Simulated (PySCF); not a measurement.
HLiO, triplet, at a GFN2-xTB geometry (such geometries of metal compounds can be far from the true shape) (a higher spin typed on purpose: for a closed-shell molecule this is an excited state).

The PySCF input:
```python
from pyscf import gto, scf, dft, solvent

mol = gto.M(
    atom='''
Li   -0.000000   -0.000000   -1.628203
O     0.000000    0.000000    0.435993
H     0.000000    0.000000    1.396669
''',
    basis='6-31g*',
    charge=0,
    spin=2,
    verbose=4,
)

mf = dft.UKS(mol)
mf.xc = 'pbe0'
mf = mf.PCM()
mf.with_solvent.method = 'IEF-PCM'
mf.with_solvent.eps = 32.613
mf.with_solvent.r_probe = 0.5
mf.kernel()
```

Question: Estimate the dipole moment that PBE0/6-31G*, IEF-PCM(methanol) run with PySCF returns for this input.

Answer: 6.84 D

Question: What <S^2> does PBE0/6-31G*, IEF-PCM(methanol) give?

Answer: 2.002

Question: Predict the number of basis functions from PBE0/6-31G*, IEF-PCM(methanol).

Answer: 30

Question: Estimate the HOMO energy that PBE0/6-31G*, IEF-PCM(methanol) returns for this input.

Answer: -3.31 eV

These values belong to the state on which the SCF converged, which isn't shown to be the lowest.
